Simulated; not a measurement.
Hf(C5H4Me)2(CCH)2 (C₁₆H₁₆Hf). The state is a singlet with charge 0. Geometry PBE-D4/def2-SVP; atoms count from 1.

Cartesian coordinates in Å:
```
Hf 0.3131 0.0716 -0.0646
C -0.6904 -1.6328 -1.7021
C -1.0087 -1.2405 -3.1141
C 0.5474 -2.1743 -1.2272
C 0.4346 -2.4139 0.1725
C -0.8818 -2.0236 0.5777
C -1.5709 -1.5516 -0.5778
H -1.7651 -0.4321 -3.1402
H -1.4126 -2.1054 -3.6824
H -0.1022 -0.8787 -3.6372
H 1.4369 -2.3524 -1.8427
H 1.2135 -2.8363 0.8196
H -1.2977 -2.0980 1.5902
H -2.5979 -1.1695 -0.6049
C 0.1105 1.1223 2.2542
C -1.2234 1.3343 2.9086
C 0.9479 -0.0292 2.3718
C 2.1489 0.1996 1.6311
C 2.0670 1.5060 1.0619
C 0.8110 2.0648 1.4304
H -1.9021 1.9139 2.2533
H -1.1057 1.8949 3.8607
H -1.7172 0.3726 3.1505
H 0.7108 -0.9288 2.9539
H 2.9899 -0.4977 1.5262
H 2.8225 1.9791 0.4256
H 0.4278 3.0468 1.1285
C 1.7009 0.5309 -1.7247
C 2.4078 0.8250 -2.7008
H 3.0180 1.0990 -3.5527
C -1.3922 1.4030 -0.5442
C -2.3202 2.1647 -0.8569
H -3.1199 2.8365 -1.1442
```

In the def2 sets Hf takes a core potential; there is no spin–orbit coupling. Single mean-field runs in def2-TZVP are fitted with def2-universal-jkfit.

(1) Estimate the Mulliken populations of the heavy atoms from the PBE0/def2-TZVP orbitals of the program.

(2) And the Mayer bond orders between heavy atoms (over 0.3)?

Answers

(1) 
| atom | charge (e) | d electrons |
| --- | --- | --- |
| Hf1 | 0.48 | 2.19 |
| C2 | 0.09 | – |
| C3 | -0.43 | – |
| C4 | -0.16 | – |
| C5 | -0.11 | – |
| C6 | -0.16 | – |
| C7 | -0.16 | – |
| C15 | 0.09 | – |
| C16 | -0.43 | – |
| C17 | -0.14 | – |
| C18 | -0.15 | – |
| C19 | -0.15 | – |
| C20 | -0.16 | – |
| C28 | -0.22 | – |
| C29 | -0.29 | – |
| C31 | -0.20 | – |
| C32 | -0.29 | – |
Mulliken values depend strongly on the basis.

(2) Hf1–C4 0.33 (2.54 Å); Hf1–C5 0.36 (2.50 Å); Hf1–C6 0.35 (2.50 Å); Hf1–C7 0.33 (2.54 Å); Hf1–C17 0.35 (2.52 Å); Hf1–C18 0.34 (2.50 Å); Hf1–C19 0.31 (2.53 Å); Hf1–C20 0.32 (2.54 Å); Hf1–C28 0.91 (2.21 Å); Hf1–C31 0.92 (2.22 Å); C2–C3 0.93 (1.50 Å); C2–C4 1.24 (1.43 Å); C2–C7 1.25 (1.43 Å); C4–C5 1.29 (1.42 Å); C5–C6 1.23 (1.43 Å); C6–C7 1.30 (1.43 Å); C15–C16 0.92 (1.50 Å); C15–C17 1.24 (1.43 Å); C15–C20 1.22 (1.43 Å); C17–C18 1.20 (1.43 Å); C18–C19 1.29 (1.43 Å); C19–C20 1.33 (1.42 Å); C28–C29 2.54 (1.24 Å); C31–C32 2.55 (1.24 Å).
